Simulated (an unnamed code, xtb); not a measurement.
System: C5H11N (charge 0, singlet). SMILES: C1C(CCC1)N

Atoms: C1, C2, C3, C4, C5, N6, H7, H8, H9, H10, H11, H12, H13, H14, H15, H16, H17. Bonds: C1-C2, C1-C5, C1-H7, C1-H8, C2-C3, C2-H9, C2-H10, C3-C4, C3-H11, C3-H12, C4-C5, C4-N6, C4-H13, C5-H14, C5-H15, N6-H16, N6-H17.

Optimised bond lengths (Å) and angles (degrees) at several levels: GFN1-xTB with xtb; GFN2-xTB with xtb; HF/def2-TZVP with the unnamed code; SVWN5/def2-TZVP with the unnamed code; B3LYP-D3(BJ)/def2-TZVP with the unnamed code. All columns refer to the envelope conformer with C4 as the flap and the NH2 group equatorial; the GFN1-xTB, HF and SVWN5 runs were made in Cs symmetry. At GFN2-xTB this structure has one imaginary frequency (43i cm⁻¹), so at that level it is a saddle point, not a minimum.

| coordinate | GFN1-xTB | GFN2-xTB | HF/def2-TZVP | SVWN5/def2-TZVP | B3LYP-D3(BJ)/def2-TZVP |
|---|---|---|---|---|---|
| C1-C2 | 1.543 | 1.542 | 1.552 | 1.541 | 1.556 |
| C1-C5 | 1.535 | 1.531 | 1.537 | 1.522 | 1.539 |
| C1-H7 | 1.094 | 1.091 | 1.084 | 1.102 | 1.091 |
| C1-H8 | 1.092 | 1.089 | 1.083 | 1.101 | 1.090 |
| C3-C4 | 1.532 | 1.530 | 1.526 | 1.513 | 1.529 |
| C3-H11 | 1.094 | 1.090 | 1.085 | 1.106 | 1.093 |
| C3-H12 | 1.092 | 1.089 | 1.085 | 1.103 | 1.092 |
| C4-N6 | 1.459 | 1.453 | 1.451 | 1.440 | 1.461 |
| C2-C1-C5 | 106.4 | 105.9 | 105.6 | 105.3 | 105.6 |
| C2-C1-H7 | 110.1 | 110.2 | 110.3 | 110.4 | 110.3 |
